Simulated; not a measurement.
Results of a calculation; reference values are marked as such.
Minus the highest occupied eigenvalue as an estimate of the ionisation energy, Eu40+ to Eu59+. The LB94 potential has the -1/r tail that LDA and GGA lack but no energy functional. Code: a radial shooting solver on a logarithmic mesh with Libxc functionals. Model: scalar-relativistic Kohn-Sham, LB94 model potential, spin-polarised, spherical densities, finite nucleus; open shells are filled with parallel spins first (spin-orbit coupling, left out, can overturn this in heavy ions); Fermi nuclear charge, rms radius 5.1115 fm.

species  configuration     HOMO  -e(HOMO) (eV)  <r> (bohr)  IE, NIST (eV)    kind
Eu40+         [Ar] 3d5    3d up         3033.6       0.208           3022  theory
Eu41+         [Ar] 3d4    3d up         3142.8       0.207           3168  theory
Eu42+         [Ar] 3d3    3d up         3253.2       0.205           3279  theory
Eu43+         [Ar] 3d2    3d up         3364.9       0.203           3398  theory
Eu44+         [Ar] 3d1    3d up         3477.5       0.201           3510  theory
Eu45+             [Ar]       3p         3868.2       0.226           3823  theory
Eu46+     [Ne] 3s2 3p5  3p down         3969.5       0.224           3921  theory
Eu47+     [Ne] 3s2 3p4  3p down         4071.4       0.223           4031  theory
Eu48+     [Ne] 3s2 3p3    3p up         4189.9       0.222           4131  theory
Eu49+     [Ne] 3s2 3p2    3p up         4294.0       0.220           4400  theory
Eu50+     [Ne] 3s2 3p1    3p up         4398.6       0.219           4513  theory
Eu51+         [Ne] 3s2       3s         4751.0       0.224           4729  theory
Eu52+         [Ne] 3s1    3s up         4859.0       0.223           4838  theory
Eu53+             [Ne]       2p        11050.6      0.0821          10880  theory
Eu54+     [He] 2s2 2p5  2p down        11327.4      0.0815          11153  theory
Eu55+     [He] 2s2 2p4  2p down        11602.8      0.0810          11457  theory
Eu56+     [He] 2s2 2p3    2p up        11948.3      0.0803          11739  theory
Eu57+     [He] 2s2 2p2    2p up        12234.5      0.0797          12718  theory
Eu58+     [He] 2s2 2p1    2p up        12519.2      0.0792          13050  theory
Eu59+         [He] 2s2       2s        13479.4      0.0905          13462  theory

Reference values: NIST Atomic Spectra Database (exp. = measured, semi-emp. = semi-empirical, theory = theoretical value adopted there). Open shells are spherical and high-spin; term and fine-structure splittings are not resolved. Spin-orbit splitting is averaged out at the scalar-relativistic level.

Timing: 20 timed runs behind this took 0.09 to 0.28 s of wall time each (median 0.18 s), on one thread (processor not recorded).
